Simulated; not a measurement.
Results of a calculation; reference values are marked as such.
Problem. Species: neutral copernicium. Configuration: [Rn] 5f14 6d10 7s2 (a chosen configuration; the ground configuration is not known). Level of theory: Dirac Kohn-Sham, PBEsol, spin-unpolarised, spherical densities, point nucleus (a radial shooting solver on a logarithmic mesh with Libxc functionals). Some entries of the table are withheld. Estimate them.

orbital  occ.  eigenvalue (hartree)  <r> (bohr)  r(max) (bohr)
1s1/2       2             -7089.020    0.009720       0.005189
2s1/2       2             -1440.627     0.03996        0.03436
2p1/2       2             -1394.686         (1)            (2)
2p3/2       4             -994.0334         (3)            (4)
3s1/2       2             -385.2942      0.1062        0.09922
3p1/2       2             -365.1027     0.09850        0.09054
3p3/2       4             -268.1976      0.1225         0.1140
3d3/2       4             -240.1410         (5)        0.08612
3d5/2       6             -223.7045         (6)        0.09181
4s1/2       2             -109.7454      0.2282         0.2201
4p1/2       2             -100.3028      0.2243         0.2150
4p3/2       4             -72.71050      0.2683         0.2579
4d3/2       4             -59.08205      0.2596         0.2439
4d5/2       6             -54.66080      0.2712         0.2548
4f5/2       6                   (7)      0.2504         0.2082
4f7/2       8                   (8)      0.2558         0.2128
5s1/2       2             -28.29204      0.4518         0.4387
5p1/2       2             -24.16725         (9)         0.4439
5p3/2       4             -16.26815        (10)         0.5246
5d3/2       4             -10.56713      0.5785           (11)
5d5/2       6              -9.45875      0.6043           (12)
6s1/2       2              -5.00793      0.9259         0.8707
6p1/2       2              -3.55112      0.9926         0.9173
5f5/2       6              -2.75088      0.7035         0.6085
5f7/2       8              -2.51899      0.7206         0.6211
6p3/2       4              -1.92540       1.233          1.114
6d3/2       4              -0.37184       1.667          1.347
7s1/2       2              -0.35087       2.437          2.062
6d5/2       6              -0.25516       1.827          1.437

Solution. 
(1) 2p1/2 <r> (bohr): 0.03115
(2) 2p1/2 r(max) (bohr): 0.02250
(3) 2p3/2 <r> (bohr): 0.04462
(4) 2p3/2 r(max) (bohr): 0.03459
(5) 3d3/2 <r> (bohr): 0.1044
(6) 3d5/2 <r> (bohr): 0.1109
(7) 4f5/2 eigenvalue (hartree): -36.76954
(8) 4f7/2 eigenvalue (hartree): -35.46969
(9) 5p1/2 <r> (bohr): 0.4604
(10) 5p3/2 <r> (bohr): 0.5468
(11) 5d3/2 r(max) (bohr): 0.5423
(12) 5d5/2 r(max) (bohr): 0.5649

Time and hardware: the calculation behind this took 0.31 s of wall time on one thread (processor not recorded).
